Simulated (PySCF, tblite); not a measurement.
`C#CP(C)C(F)(F)C(F)(F)F`. Computed geometry: GFN2-xTB, gas phase.

```
atom  x, y, z in Å
C1    -1.5427   -2.2192    0.5297
C2    -1.1097   -1.2440   -0.0236
P3    -0.5033    0.1137   -0.9701
C4    -1.6306    1.4236   -0.3255
C5     0.9270    0.5133    0.2232
F6     0.5612    0.5373    1.5274
F7     1.3835    1.7602   -0.0617
C8     2.0826   -0.4753    0.0357
F9     1.7530   -1.6921    0.4730
F10    3.2000   -0.1128    0.6608
F11    2.3639   -0.5857   -1.2679
H12   -1.9131   -3.0515    1.0539
H13   -1.7122    1.3740    0.7598
H14   -2.6108    1.2680   -0.7733
H15   -1.2533    2.3985   -0.6331
```

(1) What is the repulsion energy of the bare nuclei, Σ ZA·ZB/RAB?

(2) Which two atoms are farthest apart?

(3) Work out the bond lengths C1–H12, C2–P3, P3–C5, C4–H13, C5–F6, C8–F9, C8–F11 in Å.

(4) How far apart are these pairs, which share no bond: C2···C8, C5···F9, C5···H13, F7···F11, F10···H12, F10···H13?

(5) Give the dihedral angles F6–C5–C8–F9, C2–P3–C4–H14, F7–C5–C8–F9, P3–C5–C8–F11, C2–P3–C5–F7, F6–C5–C8–F11.

(6) Where is the centre of mass (commonest isotopes), and what is the radius of gyration?

(7) What are the angles C1–C2–P3, C2–P3–C4, H13–C4–H14, F7–C5–C8, C5–C8–F10, C5–C8–F11?

(8) How far are the heavy atoms from their best plane (unweighted least squares)?

(9) Write the matrix of distances between heavy atoms (Å, lower triangle).

Results:

(1) 806.58 Eh over 105 pairs, with full nuclear charges and distances in bohr; the largest single term is 27.02 Eh (C2 with P3).

(2) F10···H14, 6.14 Å; the next longest distance is 5.94 Å.

(3) For C1–H12 the difference vector is (-0.3704, -0.8323, 0.5242) Å, of length 1.0510 Å. C1–H12 1.051; C2–P3 1.763; P3–C5 1.905; C4–H13 1.089; C5–F6 1.355; C8–F9 1.334; C8–F11 1.338 Å.

(4) C2···C8 3.284 Å (3 bonds apart); C5···F9 2.368 Å (2 bonds apart); C5···H13 2.827 Å (3 bonds apart); F7···F11 2.814 Å (3 bonds apart); F10···H12 5.911 Å (6 bonds apart); F10···H13 5.133 Å (5 bonds apart).

(5) F6–C5–C8–F9 56° (synclinal); C2–P3–C4–H14 -75° (synclinal); F7–C5–C8–F9 172° (antiperiplanar); P3–C5–C8–F11 48° (synclinal); C2–P3–C5–F7 -164° (antiperiplanar); F6–C5–C8–F11 175° (antiperiplanar). Dihedral signs follow IUPAC: positive where, seen along the central bond, the front bond turns clockwise onto the rear one.

(6) Mass 189.997 u; centre at (0.724, -0.107, 0.005) Å; Rg = √(Σ m r²/M) = 2.099 Å. As Ia + Ib + Ic = 2 Σ m r², the three principal moments sum to 1674.6 u·Å².

(7) From the scalar product of the two bond vectors; for C1–C2–P3 it is -2.1103 Å² over 1.2019 × 1.7626 Å², cos θ = -0.996087. C1–C2–P3 174.9°; C2–P3–C4 98.6°; H13–C4–H14 109.6°; F7–C5–C8 108.3°; C5–C8–F10 113.6°; C5–C8–F11 109.3°.

(8) 0.727 Å rms; C1 0.33, C2 0.14, P3 0.96, C4 0.15, C5 0.21, F6 1.52, F7 0.03, C8 0.12, F9 0.21, F10 0.50, F11 1.44 Å (magnitudes).

(9) 
```
C1    0.000
C2    1.202  0.000
P3    2.962  1.763  0.000
C4    3.743  2.735  1.844  0.000
C5    3.696  2.701  1.905  2.770  0.000
F6    3.608  2.893  2.748  3.004  1.355  0.000
F7    4.975  3.904  2.664  3.044  1.358  2.167  0.000
C8    4.053  3.284  2.836  4.186  1.532  2.359  2.344  0.000
F9    3.338  2.940  3.230  4.668  2.368  2.739  3.513  1.334  0.000
F10   5.191  4.508  4.053  5.164  2.398  2.853  2.707  1.331  2.150  0.000
F11   4.600  3.748  2.966  4.570  2.344  3.511  2.814  1.338  2.151  2.155  0.000
```

Its lowest GFN2-xTB frequency is 14 cm⁻¹, too small to tell a flat minimum from a shallow saddle. The numbers are those of one conformer. 3 starts were optimised and ended at 0.00, 2.24 and 2.59 kcal/mol (GFN2-xTB); the lowest of these is shown.

One of the runs behind this, the PBE0/pcSseg-1 NMR shielding run (15 atoms in its input), took 95 s of wall time on one thread (processor not recorded).
